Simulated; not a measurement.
`CO[Si](O)(O)O[SiH3]` + `[OH][AlH][SiH3]` → `[SiH3][O][AlH][SiH3]` + `CO[Si](O)(O)O`  (ligand exchange at the Si–O bond)

Isolated molecules relaxed with PBE0-D4/def2-TZVP; ΔE leaves out vibrations. CBS: MP2 limit from def2 TZ/QZ plus the TZ coupled-cluster correction, frozen cores. DFT in def2-TZVPP. B3LYP here is the variant with VWN-RPA as its local correlation; programs differ in this. Each species was taken in one conformer, which may not be the lowest.

`CO[Si](O)(O)O[SiH3]`:

```xyz
15

C     0.245    2.233    0.744
O     0.688    1.569   -0.419
Si    0.191    0.089   -0.875
O    -1.366    0.017   -1.352
O     1.128   -0.348   -2.132
O     0.300   -0.906    0.399
Si   -0.369   -2.253    1.051
H    -0.827    2.448    0.693
H     0.786    3.177    0.823
H     0.443    1.637    1.640
H    -1.569    0.342   -2.229
H     2.031   -0.027   -2.128
H     0.615   -2.832    1.999
H    -0.687   -3.249   -0.003
H    -1.610   -1.899    1.787
```

`[OH][AlH][SiH3]`:

Z-matrix (Å, degrees):
```
Si
Al 1 2.447
H 1 1.492 2 110.4
H 1 1.488 2 112.9 3 -120.8
H 1 1.492 2 110.7 3 118.0
O 2 1.698 1 116.2 3 114.7
H 2 1.590 1 124.9 3 -65.0
H 6 0.956 2 123.1 1 -179.6
```

`[SiH3][O][AlH][SiH3]`:

Cartesian coordinates in Å:
```
Si 0.001 -0.622 -2.319
O -0.575 -0.761 -0.805
Al -0.872 -0.574 0.844
Si 0.498 1.036 2.086
H 0.989 0.488 -2.407
H 0.669 -1.888 -2.723
H -1.115 -0.343 -3.260
H -2.013 -1.475 1.471
H 1.166 2.019 1.187
H -0.315 1.796 3.078
H 1.566 0.326 2.849
```

`CO[Si](O)(O)O`:

```xyz
12

C     0.880    1.670    0.097
O     0.981    0.264    0.128
Si   -0.293   -0.733   -0.030
O     0.400   -2.207    0.075
O    -1.448   -0.478    1.095
O    -1.116   -0.503   -1.421
H     1.879    2.085    0.232
H     0.233    2.043    0.898
H     0.480    2.022   -0.860
H    -0.191   -2.958    0.009
H    -1.180   -0.577    2.009
H    -0.624   -0.630   -2.233
```

(1) Is it downhill or uphill in electronic energy at CCSD(T)/CBS, and by how much? (An estimate is asked.)

(2) What do these levels give: r2SCAN-D4, r2SCAN, B3LYP, HF/def2-TZVPP, CCSD(T)/def2-TZVPP, MP2/CBS(def2)? (Estimate.)

Largest T1 diagnostic among the species: 0.014.

Answers

(1) The calculation gave: Uphill: ΔE = +0.04 eV.

(2) The calculation gave: r2SCAN-D4 0.03, r2SCAN 0.02, B3LYP 0.03, HF/def2-TZVPP 0.02, CCSD(T)/def2-TZVPP 0.04, MP2/CBS(def2) 0.04 eV.

Wall-clock times of runs on species here (8 to 15 atoms): PBE0-D4/def2-TZVPP single point (4 runs), 2.4 to 4 s each on 2 to 4 threads, plus one NVIDIA H100 GPU for one of the runs; r2SCAN-D4/def2-TZVPP single point (4 runs), 3.3 to 5.5 s each on 2 to 4 threads, plus one NVIDIA H100 GPU for one of the runs; PBE0-D4/def2-TZVP relaxation (4 runs), 18 s to 2.6 min each on 2 to 4 threads, plus one NVIDIA H100 GPU for one of the runs; CCSD(T)/def2-TZVPP single point (4 runs), 11 s to 6 min each on 2 to 4 threads, plus one NVIDIA H100 GPU for one of the runs; PBE0-D4/def2-TZVP vibrational analysis (2 runs), 72 s to 3.2 min each on 2 to 4 threads. They ran on various AMD EPYC and Arm Neoverse processors. The hosts and some GPUs were shared, and the program was a development build.
